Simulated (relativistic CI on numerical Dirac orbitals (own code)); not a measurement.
What each ingredient does to the levels of Rn⁴¹⁺

Base calculation: Dirac-Coulomb-Breit CI, orbitals from a KLI potential per configuration, model QED, unscaled Slater integrals.

CI space (outside the closed core [Ar] 3d10): 4s²4p⁶4d⁹, 4s²4p⁶4d⁸4f, 4s²4p⁵4d¹⁰, 4s4p⁶4d¹⁰, 4s²4p⁵4d⁹4f, 4s4p⁶4d⁹4f, 4s²4p⁶4d⁸5s, 4s²4p⁶4d⁷4f5s, 4s²4p⁶4d⁸5p, 4s²4p⁶4d⁸5d, 4s²4p⁵4d⁹5s. Double excitations out of closed p, d and f shells are left out; levels of such configurations are missing from the list, as are those of other unlisted configurations, and high levels can miss mixing partners.

Variants: (1) valence Slater integrals scaled by 0.9; (2) Breit term removed; (3) one mean potential for all configurations. Shifts of the energy above 4s²4p⁶4d⁹ ²D5/2, in cm⁻¹, for the lowest level and the first level of each name with at least 55 % of one term (blank where a level changes its place among those of its configuration and J or its character, or is not in the variant):

```csv
Level,Base,Δ(1),Δ(2),Δ(3)
4s²4p⁶4d⁹ ²D5/2,0,0,0,0
4s²4p⁶4d⁹ ²D3/2,308231,-340,+5498,+14
4s²4p⁶4d⁸4f ⁴I°15/2,2118001,+5042,+10801,-1367
4s²4p⁶4d⁸4f ⁴H°13/2,2139167,+3287,+10070,-1359
4s²4p⁶4d⁸4f ⁴F°3/2,2301296,,+9602,-1393
4s²4p⁶4d⁸4f ⁴I°11/2,2352567,+3804,+12207,-1383
4s²4p⁶4d⁸4f ²K°13/2,2375743,+1548,+13572,-1383
4s²4p⁶4d⁸4f ²K°15/2,2455124,+1535,+17242,-1412
4s²4p⁶4d⁸4f ²I°11/2,2464301,-6166,+12393,-1357
```

At this charge energies of transitions that change n are usually good to better than 1 %, and those within a shell (Δn = 0) to a few per cent.

Ionisation energy from the two ground configurations alone: base 2093.59 eV; Breit term removed 2094.78 eV. The NIST ASD value (theoretical) is 2094 eV.

LS names give the leading component of a level, which can be under half, so a name can repeat, a term be missing and a line seem to break the LS rules.

Cost: 4 timed runs behind this needed 0.85 to 1.3 s of wall time each, on one thread of Arm Neoverse N1. The hosts were shared with other jobs, which can slow a run.
